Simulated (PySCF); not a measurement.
Gas-phase XPS of B(CNMe)F3, computed

Compound: B(CNMe)F3, C2H3BF3N.
Bonds: B1–C2, B1–F8, B1–F9, B1–F10, C2–N3, N3–C4. Hydrogens: H5, H6, H7 on C4.

Computed, not measured: PySCF, delta-SCF UKS SCAN, pcX-2 on the ionised atom, pcseg-1 elsewhere, spin-free X2C. Binding energies are ΔSCF values: E(core-ionised, relaxed orbitals) − E(ground state) at a fixed geometry, referred to the vacuum level.

Q: Give the core binding energies atom by atom.

A: 
```json
{"atom(s)": "B1", "bonded to": "3 F and C", "level": "B 1s", "binding energy (eV)": "199.55", "above the level's lowest (eV)": "0.00", "count": "1"}
{"atom(s)": "C2", "bonded to": "N and B", "level": "C 1s", "binding energy (eV)": "294.09", "above the level's lowest (eV)": "0.00", "count": "1"}
{"atom(s)": "N3", "bonded to": "2 C", "level": "N 1s", "binding energy (eV)": "408.36", "above the level's lowest (eV)": "0.00", "count": "1"}
{"atom(s)": "C4", "bonded to": "N and 3 H", "level": "C 1s", "binding energy (eV)": "294.49", "above the level's lowest (eV)": "+0.40", "count": "1"}
{"atom(s)": "F8/F9/F10", "bonded to": "B", "level": "F 1s", "binding energy (eV)": "691.86", "above the level's lowest (eV)": "0.00", "count": "3"}
```

Lowest listed C 1s: C2, bonded to N and B. Highest, 0.40 eV above it: C4, bonded to N and 3 H.

Q: Give the binding energy of B 1s of B1 in hartree and in kJ/mol.

A: 199.55 eV = 7.3333 Eh = 19254 kJ/mol.

The first atom of each set that the bonding makes equivalent was ionised and stands for the set. Geometry: PBE0-D3(BJ)/def2-SVP; no solvent, vibrations or thermal averaging.

Run time: a run of the PySCF calculation behind this (10 atoms in its input) took 33 s (wall time) on one thread of Arm Neoverse V2, with a peak memory of 0.55 GiB. The host was shared, so the time is rough.
